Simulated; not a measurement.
Species: Tl2+. Configuration: [Xe] 4f14 5d10 6s1.

Method: Dirac Kohn-Sham, PBE, spin-unpolarised, spherical densities, finite nucleus; Fermi nuclear charge, rms radius 5.4759 fm; computed with a radial shooting solver on a logarithmic mesh with Libxc functionals.

Energy parts (Ry):
| part | energy |
|---|---|
| total | -40565.1677 |
| kinetic | 46963.3858 |
| electron-nucleus | -102364.3337 |
| Hartree | 15598.5453 |
| exchange-correlation | -762.7651 |

Orbitals (lengths in bohr, moments of r in powers of bohr; <r^-3> diverges for s and p1/2; r(90%) holds 90 % of the orbital's charge):
| orbital | occ. | eigenvalue (Ry) | <1/r> | <r^-3> | r(90%) | <r> |
|---|---|---|---|---|---|---|
| 1s1/2 | 2 | -6280.513 | 99.36 | - | 0.0299 | 0.01632 |
| 2s1/2 | 2 | -1118.448 | 24.52 | - | 0.107 | 0.06808 |
| 2p1/2 | 2 | -1074.058 | 24.49 | - | 0.0934 | 0.05589 |
| 2p3/2 | 4 | -922.2518 | 19.69 | 22400 | 0.105 | 0.06468 |
| 3s1/2 | 2 | -267.9368 | 8.998 | - | 0.261 | 0.1770 |
| 3p1/2 | 2 | -247.8254 | 8.912 | - | 0.252 | 0.1674 |
| 3p3/2 | 4 | -214.0773 | 7.658 | 5261 | 0.275 | 0.1835 |
| 3d3/2 | 4 | -180.7461 | 7.558 | 921.9 | 0.248 | 0.1595 |
| 3d5/2 | 6 | -173.5381 | 7.276 | 756.6 | 0.254 | 0.1644 |
| 4s1/2 | 2 | -60.81590 | 3.817 | - | 0.562 | 0.3916 |
| 4p1/2 | 2 | -52.13316 | 3.708 | - | 0.571 | 0.3931 |
| 4p3/2 | 4 | -43.92858 | 3.274 | 1284 | 0.620 | 0.4274 |
| 4d3/2 | 4 | -29.72389 | 3.075 | 203.4 | 0.646 | 0.4333 |
| 4d5/2 | 6 | -28.19292 | 2.976 | 163.1 | 0.662 | 0.4444 |
| 5s1/2 | 2 | -10.90918 | 1.570 | - | 1.25 | 0.8783 |
| 4f5/2 | 6 | -9.85894 | 2.625 | 35.23 | 0.740 | 0.4645 |
| 4f7/2 | 8 | -9.52091 | 2.587 | 33.41 | 0.751 | 0.4710 |
| 5p1/2 | 2 | -7.99478 | 1.446 | - | 1.36 | 0.9419 |
| 5p3/2 | 4 | -6.51006 | 1.286 | 228.2 | 1.50 | 1.036 |
| 5d3/2 | 4 | -2.53666 | 0.9850 | 22.68 | 2.03 | 1.334 |
| 5d5/2 | 6 | -2.37107 | 0.9471 | 17.60 | 2.11 | 1.383 |
| 6s1/2 | 1 | -1.86351 | 0.5624 | - | 3.29 | 2.275 |

The highest occupied level is 6s1/2 at -25.354 eV. For comparison, the ionisation energy in NIST's Atomic Spectra Database is 29.852 eV (measured). In exact Kohn-Sham theory the highest level is minus the ionisation energy, but local and semilocal functionals leave it too shallow, through self-interaction and a potential that decays too fast; potentials with the right tail come closer.

Beside tabulated values, note that spin-unpolarised runs miss the spin-polarisation part of the exchange energy of open shells.

Run time: the calculation behind this took 0.18 s on one thread (processor not recorded).
